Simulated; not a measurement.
Ideal-gas functions of `[OH][Y]([F])[Cl]` at 500 K and 1 bar, from a frequency run at PBE0-D4/def2-TZVP.

Molar mass 160.36 g/mol, point group Cs (symmetry number 1), electronic degeneracy 1, moments of inertia 108.38, 241.536, 349.916 u Å². Harmonic wavenumbers (cm⁻¹, unscaled): 44, 101, 138, 274, 348, 446, 586, 652, 3994.

Use S(trans) = R[1.5 ln M + 2.5 ln T − 1.1517]; rotational temperatures θ = 24.2544 K / I; S(rot) = R[ln(√π/σ · √(T³/θAθBθC)) + 1.5]; for each mode x = 1.438777 ν̃/T, S = R[x/(eˣ − 1) − ln(1 − e⁻ˣ)] and H = RT x/(eˣ − 1); 1 cm⁻¹ = 0.0119627 kJ/mol; R = 8.31446 J/(mol·K).

By hand: the entropy, in J/(mol·K).

Translation 182.9. Rotation: θ = 0.2238, 0.1004, 0.0693 K, giving 121.6. Vibration, mode by mode: 25.50, 18.62, 16.05, 10.50, 8.64, 6.79, 4.89, 4.20, 0.00, in all 95.2. Electronic 0.0. Sum 399.7 J/(mol·K).

By hand: H − E and G − E in kJ/mol, counted from the electronic energy.

Zero-point energy ½ × 6583 × 0.0119627 = 39.4; thermal vibration 21.1; translation, rotation and pV give 4 RT = 16.6. H − E = 77.1 kJ/mol, and G − E = 77.1 − 500 × 399.7/1000 = -122.8 kJ/mol.

Vibration gives 24 % of the entropy, 60.2 J/(mol·K) of it from the modes under 150 cm⁻¹: soft modes count most, and the harmonic formula is weakest for them. The sum counts one conformer and one mirror image; others add a mixing term.

Wall-clock times of runs on this molecule (5 atoms): PBE0-D4/def2-TZVP relaxation, 21 s; PBE0-D4/def2-TZVP vibrational analysis, 32 s. They ran on 4 threads (processor not recorded). The program was a development build.
